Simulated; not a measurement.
`CS[SiH]([SiH3])[CH2][InH2]` and `CS[SiH2][SiH3]` differ in one atom or group.

PBE0-D4/def2-TZVP geometries, multiplicity 1. Each molecule was computed in one conformer, which needn't be the lowest.

Elements past krypton have def2 core potentials.

```tsv
property	`CS[SiH]([SiH3])[CH2][InH2]`
size of the dipole moment (ωB97M-V/def2-TZVPP) / D	1.96
HOMO–LUMO gap (PBE0/def2-TZVPP) / eV	6.13
HOMO–LUMO gap (ωB97M-V/def2-TZVPP) / eV	9.57
LUMO energy (PBE/def2-TZVPP) / eV	-1.56
HOMO energy (ωB97M-V/def2-TZVPP) / eV	-8.98
LUMO energy (ωB97M-V/def2-TZVPP) / eV	0.58
```

Question: Give the same properties after the change, and the shifts. (An estimate is asked.)

Answer: The calculation gave: 
```json
{"property": "size of the dipole moment (ωB97M-V/def2-TZVPP) / D", "`CS[SiH2][SiH3]`": "1.29", "shift": "-0.67"}
{"property": "HOMO–LUMO gap (PBE0/def2-TZVPP) / eV", "`CS[SiH2][SiH3]`": "6.78", "shift": "0.65"}
{"property": "HOMO–LUMO gap (ωB97M-V/def2-TZVPP) / eV", "`CS[SiH2][SiH3]`": "10.75", "shift": "1.18"}
{"property": "LUMO energy (PBE/def2-TZVPP) / eV", "`CS[SiH2][SiH3]`": "-1.02", "shift": "0.54"}
{"property": "HOMO energy (ωB97M-V/def2-TZVPP) / eV", "`CS[SiH2][SiH3]`": "-9.14", "shift": "-0.16"}
{"property": "LUMO energy (ωB97M-V/def2-TZVPP) / eV", "`CS[SiH2][SiH3]`": "1.61", "shift": "1.03"}
```

Dipoles are sizes alone; their direction can turn.

Positive LUMOs are unbound, so they and the gaps depend on the basis.

Wall times of runs on species here (12 to 17 atoms): PBE0-D4/def2-TZVPP single point (2 runs), 2.8 to 3.6 s each on 2 to 4 threads, plus one NVIDIA H100 GPU for one of the runs; PBE0-D4/def2-TZVP relaxation (2 runs), 25 to 77 s each on 2 to 4 threads, plus one NVIDIA H100 GPU for one of the runs. They ran on AMD EPYC 7R13 or Arm Neoverse V1. The hosts and some GPUs were shared, so the times are rough. The program was a development build.
